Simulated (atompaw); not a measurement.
**Logarithmic derivatives: holmium (Ho), PAW (atompaw)**

atompaw 4.2.0.5 input, output lines left out:

```
Ho 67
GGA-PBE scalarrelativistic loggrid 2001 logderivrange -6 5 276
6 6 5 4 0 0
6 0 1.5
6 1 0
5 2 0
4 3 11
0 0 0
c
c
c
c
v
v
c
c
c
v
v
c
c
v
v
3
3.00 2.30 2.40 2.55
n
n
y
4.55
n
y
3.35
n
bloechl besselshape
4 0 troulliermartins
```

The phase is arctan(r·u′/u) with u = r·R(r), unwrapped; energies in Ry, scanned from -6 to 5 Ry. A pole is an energy at which the radial function vanishes at the test radius. The pseudo phase is shifted by a multiple of π to meet the all-electron one at the reference energy, and phase errors are pseudo minus all-electron; the curves can meet again beyond the range given. Levels narrower than the energy grid can be missing from the lists of poles.

```json
{"channel": "s", "radius (bohr)": "3.01", "reference energy (Ry)": "-0.46", "poles, all-electron": "-3.90, 1.79", "poles, pseudo": "-3.90, 1.56", "unbroken range about the reference energy with phases within 0.05 rad": "below 2.1", "phase error 1 Ry above the reference energy (rad)": "-0.011"}
{"channel": "p", "radius (bohr)": "3.01", "reference energy (Ry)": "-0.24", "poles, all-electron": "-2.03, 3.07", "poles, pseudo": "-2.03, 2.90", "unbroken range about the reference energy with phases within 0.05 rad": "below 4.1", "phase error 1 Ry above the reference energy (rad)": "-0.011"}
{"channel": "d", "radius (bohr)": "3.01", "reference energy (Ry)": "-0.28", "poles, all-electron": "0.41", "poles, pseudo": "0.41", "unbroken range about the reference energy with phases within 0.05 rad": "the whole range", "phase error 1 Ry above the reference energy (rad)": "-0.002"}
{"channel": "f", "radius (bohr)": "3.01", "reference energy (Ry)": "-0.46", "poles, all-electron": "-0.43, 3.11", "poles, pseudo": "-0.43, 3.12", "unbroken range about the reference energy with phases within 0.05 rad": "below 0.6", "phase error 1 Ry above the reference energy (rad)": "+0.043"}
```

Phases in the f channel:

```json
{"E (Ry)": "-6.00", "all-electron": "1.440", "pseudo": "1.441"}
{"E (Ry)": "-5.76", "all-electron": "1.438", "pseudo": "1.438"}
{"E (Ry)": "-5.52", "all-electron": "1.435", "pseudo": "1.436"}
{"E (Ry)": "-5.28", "all-electron": "1.433", "pseudo": "1.433"}
{"E (Ry)": "-5.04", "all-electron": "1.429", "pseudo": "1.430"}
{"E (Ry)": "-4.80", "all-electron": "1.426", "pseudo": "1.427"}
{"E (Ry)": "-4.56", "all-electron": "1.423", "pseudo": "1.424"}
{"E (Ry)": "-4.32", "all-electron": "1.419", "pseudo": "1.420"}
{"E (Ry)": "-4.08", "all-electron": "1.415", "pseudo": "1.416"}
{"E (Ry)": "-3.84", "all-electron": "1.411", "pseudo": "1.412"}
{"E (Ry)": "-3.60", "all-electron": "1.407", "pseudo": "1.408"}
{"E (Ry)": "-3.36", "all-electron": "1.402", "pseudo": "1.403"}
{"E (Ry)": "-3.12", "all-electron": "1.396", "pseudo": "1.398"}
{"E (Ry)": "-2.88", "all-electron": "1.390", "pseudo": "1.392"}
{"E (Ry)": "-2.64", "all-electron": "1.383", "pseudo": "1.385"}
{"E (Ry)": "-2.40", "all-electron": "1.376", "pseudo": "1.378"}
{"E (Ry)": "-2.16", "all-electron": "1.367", "pseudo": "1.370"}
{"E (Ry)": "-1.92", "all-electron": "1.358", "pseudo": "1.361"}
{"E (Ry)": "-1.68", "all-electron": "1.346", "pseudo": "1.350"}
{"E (Ry)": "-1.44", "all-electron": "1.333", "pseudo": "1.337"}
{"E (Ry)": "-1.20", "all-electron": "1.315", "pseudo": "1.321"}
{"E (Ry)": "-0.96", "all-electron": "1.292", "pseudo": "1.299"}
{"E (Ry)": "-0.72", "all-electron": "1.252", "pseudo": "1.260"}
{"E (Ry)": "-0.48", "all-electron": "0.343", "pseudo": "0.369"}
{"E (Ry)": "-0.24", "all-electron": "-1.854", "pseudo": "-1.842"}
{"E (Ry)": "0.00", "all-electron": "-1.918", "pseudo": "-1.901"}
{"E (Ry)": "0.24", "all-electron": "-1.982", "pseudo": "-1.957"}
{"E (Ry)": "0.48", "all-electron": "-2.069", "pseudo": "-2.031"}
{"E (Ry)": "0.72", "all-electron": "-2.207", "pseudo": "-2.144"}
{"E (Ry)": "0.96", "all-electron": "-2.459", "pseudo": "-2.340"}
{"E (Ry)": "1.20", "all-electron": "-2.951", "pseudo": "-2.729"}
{"E (Ry)": "1.44", "all-electron": "-3.639", "pseudo": "-3.402"}
{"E (Ry)": "1.68", "all-electron": "-4.110", "pseudo": "-3.991"}
{"E (Ry)": "1.92", "all-electron": "-4.351", "pseudo": "-4.298"}
{"E (Ry)": "2.16", "all-electron": "-4.485", "pseudo": "-4.460"}
{"E (Ry)": "2.40", "all-electron": "-4.570", "pseudo": "-4.557"}
{"E (Ry)": "2.64", "all-electron": "-4.629", "pseudo": "-4.624"}
{"E (Ry)": "2.88", "all-electron": "-4.676", "pseudo": "-4.673"}
{"E (Ry)": "3.12", "all-electron": "-4.714", "pseudo": "-4.713"}
{"E (Ry)": "3.36", "all-electron": "-4.748", "pseudo": "-4.748"}
{"E (Ry)": "3.60", "all-electron": "-4.781", "pseudo": "-4.780"}
{"E (Ry)": "3.84", "all-electron": "-4.814", "pseudo": "-4.811"}
{"E (Ry)": "4.08", "all-electron": "-4.852", "pseudo": "-4.845"}
{"E (Ry)": "4.32", "all-electron": "-4.897", "pseudo": "-4.881"}
{"E (Ry)": "4.56", "all-electron": "-4.958", "pseudo": "-4.925"}
{"E (Ry)": "4.80", "all-electron": "-5.048", "pseudo": "-4.980"}
```

Run time: the atompaw run behind this took 21 s of wall time on one thread (processor not recorded).
